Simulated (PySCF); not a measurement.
Geometry:
```csv
atom,x (Å),y (Å),z (Å)
Si1,0.001,0.000,-0.156
Ge2,-0.008,-0.027,2.233
H3,0.749,1.183,2.821
H4,0.656,-1.301,2.801
H5,-1.447,0.023,2.793
C6,1.784,0.019,-0.768
H7,1.810,0.022,-1.870
H8,2.337,-0.866,-0.418
H9,2.318,0.915,-0.415
C10,-0.898,1.547,-0.750
H11,-0.903,1.591,-1.852
H12,-0.409,2.460,-0.376
H13,-1.943,1.557,-0.406
C14,-0.880,-1.540,-0.792
H15,-1.923,-1.576,-0.440
H16,-0.377,-2.458,-0.450
H17,-0.895,-1.549,-1.894
```

Geometry: PBE0-D3(BJ)/def2-SVP; GIAO absolute shieldings from PySCF, gas phase, non-relativistic, averaged over equivalent atoms.

At PBE0/pcSseg-1 (pcSseg-2 on Ge) (198 basis functions, 110 s wall time on 1 thread of an Intel Xeon, shared host):
| atoms | σ (ppm) |
| --- | --- |
| Si1 | 360.5 |
| Ge2 | 1677.7 |
| H3/H4/H5 | 27.92 |
| H7/H8/H9/H11/H12/H13/H15/H16/H17 | 31.00 |
| C6/C10/C14 | 184.1 |

**Question.** What do these become at B3LYP/pcSseg-1 (pcSseg-2 on Ge)?

**Answer.** 
```json
{"atoms": "Si1", "σ at B3LYP/pcSseg-1 (pcSseg-2 on Ge)": "342.8", "change": "-17.7"}
{"atoms": "Ge2", "σ at B3LYP/pcSseg-1 (pcSseg-2 on Ge)": "1638.0", "change": "-39.7"}
{"atoms": "H3/H4/H5", "σ at B3LYP/pcSseg-1 (pcSseg-2 on Ge)": "28.09", "change": "+0.17"}
{"atoms": "H7/H8/H9/H11/H12/H13/H15/H16/H17", "σ at B3LYP/pcSseg-1 (pcSseg-2 on Ge)": "31.11", "change": "+0.11"}
{"atoms": "C6/C10/C14", "σ at B3LYP/pcSseg-1 (pcSseg-2 on Ge)": "178.7", "change": "-5.4"}
```

The largest change is at Ge2 (germanium bonded to Si, 3 H). Cost: 198 basis functions, 69 s wall time on 1 thread of an Intel Xeon, shared host.

Relativistic effects, spin–orbit coupling among them, are left out; they matter for Ge and for the light atoms bonded to it.
